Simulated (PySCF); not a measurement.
Predicted microwave data (PBE0/pcSseg-1 in PySCF (dipole) on a GFN2-xTB geometry, gas phase) for one isomer of C7H12O:

```
Rotational constants : A = 3152, B = 1515, C = 1321 MHz
Dipole components    : |μa| = 0.21 D, |μb| = 2.63 D, |μc| = 0.00 D
Inertial defect      : -111.16 u·Å²
κ                    : -0.79
```

Task: Which candidate fits, each taken in the one conformer that was computed?
A. `[CH2:1]1[CH2:2][CH:3]([CH:4]2[CH2:5][O:6][CH2:7]2)[CH2:8]1` with C2–C3–C4–C5 -177°, C8–C1–C2–C3 10°, C1–C2–C3–C4 -129°, C3–C4–C5–O6 118°, C4–C5–O6–C7 -1°
B. `[CH3:1][CH2:2][C@@:3]12[CH2:4][CH2:5][CH2:6][C@@H:7]1[O:8]2` with C1–C2–C3–C4 64°, C2–C3–C4–C5 168°, C3–C4–C5–C6 -29°, C4–C5–C6–C7 29°, C5–C6–C7–O8 45°
C. `[CH2:1]=[CH:2]/[CH:3]=[CH:4]/[C@@H:5]([CH3:6])[CH2:7][OH:8]` with C1–C2–C3–C4 178°, C3–C4–C5–C6 129°, C4–C5–C7–O8 64°, C5–C7–O8–H -53°
D. `[CH3:1][C@@H:2]([CH:3]=[O:4])[CH:5]1[CH2:6][CH2:7][CH2:8]1` with C1–C2–C3–O4 -130°, C1–C2–C5–C6 70°, C2–C5–C6–C7 130°, C5–C6–C7–C8 -11°, C6–C7–C8–C5 11°, C2–C5–C8–C7 -130°
E. `[CH2:1]=[CH:2][C:3]([CH3:4])([CH:5]=[CH2:6])[O:7][CH3:8]` with C1–C2–C3–C4 80°, C2–C3–C5–C6 106°, C2–C3–O7–C8 180°
F. `[CH2:1]=[CH:2][C:3](=[O:4])[C:5]([CH3:6])([CH3:7])[CH3:8]` with C1–C2–C3–O4 0°

Result: F. It is C=CC(=O)C(C)(C)C, an asymmetric top, point group Cs. The candidates at the same level (rigid rotor, commonest isotopes):

```csv
SMILES,A (MHz),B (MHz),C (MHz),μa (D),μb (D),μc (D),Δ (u·Å²),point group,rotor
C=CC(C)(C=C)OC,2554,1782,1399,0.22,1.05,0.68,-120.19,C1,asymmetric top
C1CC(C2COC2)C1,5394,1219,1066,2.07,0.00,0.58,-34.06,Cs,near-prolate asymmetric top
C[C@@H](C=O)C1CCC1,3229,1471,1092,1.78,2.13,0.88,-37.23,C1,asymmetric top
CC[C@@]12CCC[C@@H]1O2,4223,1578,1360,0.13,0.72,1.74,-68.33,C1,asymmetric top
C=C/C=C/[C@@H](C)CO,3347,1003,820.9,0.65,1.44,0.57,-39.41,C1,asymmetric top
C=CC(=O)C(C)(C)C,3152,1515,1321,0.21,2.63,0.00,-111.16,Cs,asymmetric top
```

`C=CC(C)(C=C)OC` has A 19 % too low; `C=C/C=C/[C@@H](C)CO` has C 38 % too low; `CC[C@@]12CCC[C@@H]1O2` has A 34 % too high; `C[C@@H](C=O)C1CCC1` has C 17 % too low; `C1CC(C2COC2)C1` has A 71 % too high. In the right answer the mirror of this Cs structure is the ab plane, so μc vanishes by symmetry. No structure here is proved a minimum.

Cost: 6 timed runs behind this (PBE0/pcSseg-1 NMR shielding; inputs of 20 atoms) took 24 s to 2.9 min of wall time each (median 31 s), on one thread of various AMD EPYC and Intel Xeon processors (where recorded). Some hosts were shared, so the times are rough.
